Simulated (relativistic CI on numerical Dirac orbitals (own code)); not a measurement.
## Hyperfine structure of Th XXXIV, mass number 229

Computed by Dirac-Coulomb-Breit CI, KLI orbitals optimised for each configuration, a model potential for QED, unscaled Slater integrals (own radial code, finite nucleus).

Configurations in the expansion (outside the closed core [Ar] 3d10): 4s²4p⁶4d¹⁰4f¹¹, 4s²4p⁶4d¹⁰4f¹⁰5s, 4s²4p⁶4d⁹4f¹², 4s²4p⁶4d¹⁰4f⁹5s², 4s²4p⁶4d¹⁰4f¹⁰5p, 4s²4p⁶4d⁸4f¹³, 4s²4p⁵4d¹⁰4f¹², 4s²4p⁶4d¹⁰4f¹⁰5d, 4s4p⁶4d¹⁰4f¹², 4s²4p⁴4d¹⁰4f¹³, 4s²4p⁵4d⁹4f¹³, 4p⁶4d¹⁰4f¹³, 4s4p⁶4d⁹4f¹³, 4s4p⁶4d¹⁰4f¹¹5s, 4s4p⁵4d¹⁰4f¹³, 4s4p⁶4d¹⁰4f¹¹6s. Levels of other configurations are missing.

Nuclear spin I = 5/2, μ = 0.46 μN, Q = 3.11 b (tables of Stone and Pyykkö). The electronic factors are computed for point nuclear moments, without core polarisation or the Bohr-Weisskopf and QED corrections.

```
                 Level  E (cm⁻¹)  A (MHz)  B (MHz)
4s²4p⁶4d¹⁰4f¹¹ ⁴I°15/2       0.0    963.5   -17100
4s²4p⁶4d¹⁰4f¹¹ ²H°11/2   44386.8      986     -800
4s²4p⁶4d¹⁰4f¹¹ ⁴I°13/2   73866.7     1107   -13000
 4s²4p⁶4d¹⁰4f¹¹ ²D°5/2   89313.5    978.4   -21700
4s²4p⁶4d¹⁰4f¹¹ ²K°15/2  126534.3     1132   -39000
 4s²4p⁶4d¹⁰4f¹¹ ⁴G°9/2  135098.2    934.5    -6340
```

Levels with J = 0, under 50 % of one LS term, or S terms without an open s electron are left out. Small factors come from cancelling terms and can be off by tens of per cent or more.

At this charge energies of transitions that change n are usually good to better than 1 %, and those within a shell (Δn = 0) to a few per cent. Terms inside the open d or f shell come out 10 to 20 % too wide with unscaled integrals.

(1) Give the hyperfine levels of 4s²4p⁶4d¹⁰4f¹¹ ⁴I°15/2 relative to its centre of gravity.

Answers

(1) With K = F(F + 1) − I(I + 1) − J(J + 1), E = AK/2 + B[¾K(K + 1) − I(I + 1)J(J + 1)]/[2I(2I − 1)J(2J − 1)]: F = 5: -26720, F = 6: -15650, F = 7: -4963, F = 8: 4311, F = 9: 11000, F = 10: 13780 MHz.

LS names give the leading component of a level, which can be under half, so a name can repeat, a term be missing and a line seem to break the LS rules.

The calculation behind this took 1.5 s (wall time) on one thread (processor not recorded).
